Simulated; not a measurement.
All-electron atom: Rh4+ in [Kr] 4d5. All-electron calculation, scalar-relativistic Kohn-Sham, LDA (Slater exchange, Perdew-Wang correlation), spin-polarised, spherical densities, finite nucleus; open shells are filled with parallel spins first (spin-orbit coupling, left out, can overturn this in heavy ions); Fermi nuclear charge, rms radius 4.4945 fm. Program: a radial shooting solver on a logarithmic mesh with Libxc functionals.

Normalised radial functions P(r) = r R(r), r in bohr:

| r | 4d up |
|---|---|
| 0.003205 | 0.0000 |
| 0.004743 | 0.0001 |
| 0.007019 | 0.0003 |
| 0.01047 | 0.0009 |
| 0.0155 | 0.0026 |
| 0.02312 | 0.0077 |
| 0.03421 | 0.0210 |
| 0.05063 | 0.0536 |
| 0.07554 | 0.1257 |
| 0.1118 | 0.2512 |
| 0.1654 | 0.4086 |
| 0.2468 | 0.4820 |
| 0.3653 | 0.2826 |
| 0.5449 | -0.2460 |
| 0.8064 | -0.7912 |
| 1.193 | -0.9363 |
| 1.78 | -0.6213 |
| 2.635 | -0.2231 |
| 3.931 | -0.0324 |

4d up: eigenvalue -56.361 eV, 1 radial node at r = 0.462 bohr, <r> = 1.30 bohr, 90 % of the charge inside 1.99 bohr.

Timing: the run behind this took 0.13 s (wall time) on one thread (processor not recorded).
